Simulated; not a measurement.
Isolated molecules relaxed with PBE0-D4/def2-TZVP; ΔE leaves out vibrations. CCSD(T)/CBS adds triple-zeta CCSD(T) − MP2 to the extrapolated MP2 energy (def2 sets, frozen cores). DFT in def2-TZVPP. B3LYP here is the variant with VWN-RPA as its local correlation; programs differ in this. One conformer a species, not always the lowest.

Consider the ligand exchange at the Si–N bond: `BN([SiH2][SiH3])[SiH2]Cl` + `[CH2]1[NH][AlH]1` → `[SiH3][SiH2][N]1[CH2][AlH]1` + `BN[SiH2]Cl`.

```csv
level,ΔE (kJ/mol),difference from CCSD(T)/CBS
PBE-D4,-29.2,-0.7
PBE0-D4,-29.5,-1.0
B3LYP-D4,-30.6,-2.1
ωB97M-V,-28.8,-0.3
B2PLYP,-35.8,-7.3
r2SCAN,-33.7,-5.2
PBE0,-34.3,-5.8
HF/def2-TZVPP,-42.0,-13.5
SCS-MP2/def2-TZVPP,-31.7,-3.2
CCSD/def2-TZVPP,-31.2,-2.7
CCSD(T)/def2-TZVPP,-29.8,-1.3
HF/def2-QZVPP,-41.8,-13.3
MP2/def2-QZVPP,-29.6,-1.1
SCS-MP2/def2-QZVPP,-31.2,-2.7
MP2/CBS(def2),-29.1,-0.6
CCSD/CBS(def2),-30.0,-1.5
CCSD(T)/CBS,-28.5,0
```

Largest T1 diagnostic among the species: 0.015.

The D4 term adds +8.4 kJ/mol with B3LYP and +4.8 kJ/mol with PBE0; it sums over pairs of atoms, weighted by their polarisabilities, and B3LYP, whose exchange is more repulsive, gets the larger term. In def2-TZVPP, CCSD(T) changes the Hartree–Fock value by +12.1 kJ/mol (the triples alone add +1.4 kJ/mol) and MP2 changes it by +11.6 kJ/mol.

CCSD(T)/CBS has its own doubt, a few kJ/mol and more with outer-core shells, so smaller differences from it don't rank the levels.

Wall times of runs on species here (7 to 15 atoms): PBE-D4/def2-TZVPP single point (4 runs), 1.4 to 4.9 s each on 2 to 4 threads, plus one NVIDIA H100 GPU for one of the runs; PBE0-D4/def2-TZVP vibrational analysis (2 runs), 42 to 60 s each on 2 threads. They ran on AMD EPYC 7R13 or Arm Neoverse V2 (where recorded). Some hosts and some GPUs were shared, so the times are rough. The program was a development build.
